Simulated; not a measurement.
The mean radii <r> (bohr) of the occupied orbitals of an atom or ion are listed with their occupations. Method: Dirac Kohn-Sham, PBE, spin-unpolarised, spherical densities, finite nucleus; Fermi nuclear charge, rms radius of each element as measured or else 0.836 A^(1/3) + 0.57 fm; computed with a radial shooting solver on a logarithmic mesh with Libxc functionals.

| orbital | occ. | <r> |
|---|---|---|
| 1s1/2 | 2 | 0.01261 |
| 2s1/2 | 2 | 0.05201 |
| 2p1/2 | 2 | 0.04176 |
| 2p3/2 | 4 | 0.05268 |
| 3s1/2 | 2 | 0.1346 |
| 3p1/2 | 2 | 0.1259 |
| 3p3/2 | 4 | 0.1447 |
| 3d3/2 | 4 | 0.1243 |
| 3d5/2 | 6 | 0.1297 |
| 4s1/2 | 2 | 0.2743 |
| 4p1/2 | 2 | 0.2694 |
| 4p3/2 | 4 | 0.2979 |
| 4d3/2 | 4 | 0.2852 |
| 4d5/2 | 3 | 0.2929 |

Name the element and its charge. Open shells, if any, fill j = l - 1/2 first.

Answer. Z = 97, berkelium, charge +54: Bk54+ in [Kr] 4d7. The 1s radius gives Z: for a bare nucleus <r> = (2 gamma + 1)/(2Z) with gamma = sqrt(1 - (Z/c)^2), 0.01244 bohr for Z = 97, and screening makes it slightly larger (0.01261 here). The occupations add up to 43, and the charge is Z minus that.

The run behind this took 0.09 s of wall time on one thread of Arm Neoverse V2. The host was shared with other jobs, which can slow a run.
